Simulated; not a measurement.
The numbers below are computed, except where a source is named.
Excited configurations of Cf24+: one electron is placed in a higher orbital outside [Xe] 4f14 5d5. The ground configuration is [Xe] 4f14 5d6. Code: a radial shooting solver on a logarithmic mesh with Libxc functionals. Model: scalar-relativistic Kohn-Sham, BLYP, spin-unpolarised, spherical densities, finite nucleus; Fermi nuclear charge, rms radius 5.84 fm (estimated from 0.836 A^(1/3) + 0.57 fm). Excitation = E - E(ground); binding = E(ion) - E, where the ion is the core of charge +25; n* = 25/sqrt(2 binding) in atomic units. These energies are relativistic, and a one-electron ion of charge +25 with no core already has n* below n in this formula (scalar-relativistic equation, point nucleus: 5f 4.998, 6s 5.985, 6p 5.991, 6d 5.995, 6f 5.997, 7s 6.985, 7p 6.991, 7d 6.995, 7f 6.997). The quantum defect is therefore taken as that value minus n*, so that it holds no relativistic shift of the bare ion.

outer orbital	excitation (eV)	binding (eV)	n*	quantum defect	eigenvalue (eV)	<r> (bohr)
5f	149.59	521.16	4.039	0.958	-506.36	0.7656
6s	146.85	523.89	4.029	1.956	-512.76	1.001
6p	209.28	461.46	4.293	1.698	-451.32	1.098
6d	275.47	395.27	4.638	1.357	-385.98	1.207
6f	343.26	327.48	5.096	0.902	-319.10	1.343
7s	337.61	333.13	5.052	1.933	-326.66	1.555
7p	369.79	300.95	5.316	1.675	-295.25	1.684
7d	405.39	265.35	5.661	1.334	-260.08	1.835
7f	442.90	227.84	6.109	0.888	-222.97	2.024

The Delta-SCF ionisation energy is 670.74 eV (NIST Atomic Spectra Database: 662 eV, theoretical). Self-interaction in the functional shifts the binding energies and quantum defects, so they are the method's values and not measured ones. Spin polarisation and multiplet splitting are left out, so open shells lie too high by an amount that depends on their filling. Spin-orbit splitting is averaged out at the scalar-relativistic level.

Beside tabulated values, note that spin-unpolarised runs miss the spin-polarisation part of the exchange energy of open shells, and scalar-relativistic runs lack spin-orbit coupling.

Run times: 11 timed runs behind this took 0.15 to 0.17 s of wall time each (median 0.16 s), on one thread (processor not recorded).
